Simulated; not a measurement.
Cost and result for the atomization energy of `N[SiH2]CS[SiH3]` (14 atoms, 13 bonds).

```xyz
14

N    -0.7583   -1.0645    2.1654
Si    0.7559   -1.1596    1.3653
C     0.7440    0.1045   -0.0258
S    -0.5757   -0.3417   -1.2029
Si   -0.6869    1.4766   -2.2984
H    -0.8761   -1.4779    3.0757
H    -1.6030   -1.1395    1.6198
H     1.0941   -2.4796    0.7556
H     1.8140   -0.8249    2.3559
H     0.5464    1.0914    0.4008
H     1.7074    0.1273   -0.5408
H    -1.7594    1.3057   -3.3098
H    -1.0096    2.6106   -1.3917
H     0.6073    1.7715   -2.9693
```

Charge 0, multiplicity 1. The geometry is a stationary point of PBE0-D4/def2-TZVP. It is one conformer, not always the lowest. Program: an electronic-structure code. All runs use 2 threads of an AMD EPYC 7R13 on a shared host and a share of an NVIDIA H100 80 GB. Times are those of one run each, without the atoms' runs, and a repeat can differ threefold. Electronic energies, without spin–orbit coupling; frozen cores. CCSD(T)/CBS adds CCSD(T) − MP2 in def2-TZVPP to the MP2 limit, and its time is that of the two runs behind it. T1 = 0.011. B3LYP takes the VWN-RPA correlation (the form of Gaussian; ORCA's B3LYP/G).

CCSD(T)/CBS is a level of theory with its own doubt, some kJ/mol a heavy atom from the limit and from the frozen cores, so smaller differences don't rank the functionals.

| level | functions | wall time |
| --- | --- | --- |
| PBE0-D4/def2-TZVPP | 314 | 1.6 s |
| B3LYP-D4/def2-TZVPP (with forces) | 314 | 2 s |
| ωB97X-V/def2-TZVPP | 314 | 2.1 s |
| PBE-D4/def2-TZVPP (with forces) | 314 | 2.3 s |
| r2SCAN-D4/def2-TZVPP (with forces) | 314 | 2.5 s |
| ωB97M-V/def2-TZVPP (with forces) | 314 | 2.6 s |
| MP2/def2-QZVPP | 594 | 3.6 s |
| B2PLYP/def2-TZVPP | 314 | 3.7 s |
| CCSD(T)/def2-TZVPP | 314 | 3.8 s |
| CCSD(T)/CBS(def2) | – | 7.4 s |

Task: What atomization energy does each give, and how far from CCSD(T)/CBS? (An estimate is asked.)

Result: The calculation gave: 
```csv
level,atomization (kJ/mol),difference from CCSD(T)/CBS,per bond
PBE0-D4/def2-TZVPP,4590.5,-32.3,-2.5
B3LYP-D4/def2-TZVPP (with forces),4617.3,-5.5,-0.4
ωB97X-V/def2-TZVPP,4651.4,28.6,2.2
PBE-D4/def2-TZVPP (with forces),4632.6,9.8,0.8
r2SCAN-D4/def2-TZVPP (with forces),4608.6,-14.2,-1.1
ωB97M-V/def2-TZVPP (with forces),4637.7,14.9,1.1
MP2/def2-QZVPP,4584.0,-38.8,-3.0
B2PLYP/def2-TZVPP,4549.9,-72.9,-5.6
CCSD(T)/def2-TZVPP,4487.1,-135.7,-10.4
CCSD(T)/CBS(def2),4622.8,0.0,0.0
```

In def2-TZVPP, CCSD(T) changes the Hartree–Fock value by +1116.5 kJ/mol (the triples alone add +57.4 kJ/mol) and MP2 changes it by +1132.5 kJ/mol; breaking electron pairs costs correlation energy, which Hartree–Fock lacks. The D4 term adds +56.6 kJ/mol with B3LYP and +29.9 kJ/mol with PBE0; it sums over pairs of atoms, weighted by their polarisabilities, and B3LYP, whose exchange is more repulsive, gets the larger term. From PBE to PBE0 (25 % exact exchange), in def2-TZVPP and without D4, the atomization energy moves by −37.0 kJ/mol: exact exchange takes away binding that semilocal exchange gives to molecules.
